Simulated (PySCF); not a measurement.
## From computed data to an observable: oscillator strength and radiative lifetime

B(H)2(Me)(PH3) (CH8BP), SMILES CB.P (of its parts, which are bonded in the computed structure), neutral, multiplicity 1.

Geometry optimised at B3LYP-D3(BJ)/def2-SVP.

PySCF with TDA-CAM-B3LYP/def2-SVPD puts the first singlet state with f over 0.02 at 7.62 eV (vertical), with the transition dipole (0.192, 0.310, 0.000) in atomic units.

**Question.** Find the oscillator strength, the wavelength and the radiative lifetime that this transition would have in vacuum if emission retraced absorption.

**Answer.** 
|μ|² = 0.1330 au, so |μ| = 0.93 D. ΔE = 7.62/27.211 = 0.2800 hartree. f = (2/3) ΔE |μ|² = 0.025 (the program prints 0.025).
λ = 1239.84/7.62 = 163 nm; ν = 61459 cm⁻¹.
Einstein's coefficient A = 0.6670 ν² f s⁻¹ (ν in cm⁻¹) = 6.3e7 s⁻¹, so τ = 1/A = 16 ns. This state is S4; the lower singlets have f = 0.008, 0.008, 0.001. The figure is the radiative limit of this one transition; relaxation, internal conversion, crossing to triplets and a medium change what is measured.
